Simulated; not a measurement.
Species: Ds. Configuration: [Rn] 5f14 6d9 7p1 (a chosen configuration; the ground configuration is not known).

Calculated with a radial shooting solver on a logarithmic mesh with Libxc functionals: Dirac Kohn-Sham, PBE, spin-unpolarised, spherical densities, point nucleus; open shells fill j = l - 1/2 first.

Energy parts (eV):
part                       energy
total                 -1229803.19
kinetic                1757367.84
electron-nucleus      -3409393.24
Hartree                 440728.48
exchange-correlation    -18506.28

Orbitals (lengths in bohr, moments of r in powers of bohr; <r^-3> diverges for s and p1/2):
orbital  occ.  eigenvalue (eV)       <r^4>  <r^-3>  small-component weight
1s1/2       2        -183489.5   6.850e-08       -                1.99e-01
2s1/2       2        -36952.30   8.340e-06       -                4.89e-02
2p1/2       2        -35763.48   4.460e-06       -                4.90e-02
2p3/2       4        -25930.17  0.00001275   69060                3.74e-02
3s1/2       2        -9835.679   0.0003011       -                1.71e-02
3p1/2       2        -9310.238   0.0002469       -                1.71e-02
3p3/2       4        -6941.406   0.0005263   18600                1.36e-02
3d3/2       4        -6199.798   0.0003178    3366                1.35e-02
3d5/2       6        -5788.202   0.0003855    2276                1.28e-02
4s1/2       2        -2773.258    0.005695       -                6.62e-03
4p1/2       2        -2527.902    0.005568       -                6.50e-03
4p3/2       4        -1858.209     0.01069    5404                5.17e-03
4d3/2       4        -1499.727     0.01021   953.1                4.94e-03
4d5/2       6        -1390.152     0.01195   621.6                4.66e-03
4f5/2       6        -919.1181    0.009964   168.0                4.31e-03
4f7/2       8        -887.1423     0.01073   152.7                4.20e-03
5s1/2       2        -700.9094     0.08425       -                2.47e-03
5p1/2       2        -594.7325     0.09373       -                2.35e-03
5p3/2       4        -406.2783      0.1800    1512                1.81e-03
5d3/2       4        -258.2177      0.2445   238.8                1.57e-03
5d5/2       6        -231.4314      0.2900   152.3                1.46e-03
5f5/2       6         -58.8839      0.7254   29.19                1.02e-03
5f7/2       8         -53.5350      0.8085   25.97                9.81e-04
6s1/2       2        -119.4553       1.581       -                7.03e-04
6p1/2       2         -83.0908       2.221       -                6.02e-04
6p3/2       4         -46.4058       5.324   270.9                3.97e-04
6d3/2       4          -8.3276       28.38   23.27                2.01e-04
6d5/2       5          -5.8830       44.75   13.17                1.67e-04
7p1/2       1          -2.9744       395.2       -                4.74e-05
7p3/2       0          -1.1009        2030   10.43                1.91e-05

The highest occupied level is 7p1/2 at -2.974 eV. The density falls to 0.001 e/bohr^3 at r = 4.63 bohr. Summed over all electrons, <r^2> = 85.26 bohr^2, which gives a Langevin (diamagnetic) susceptibility term of -67.5 x 10^-6 cm^3/mol.

Time and hardware: the calculation behind this took 0.25 s (wall time) on one thread (processor not recorded).
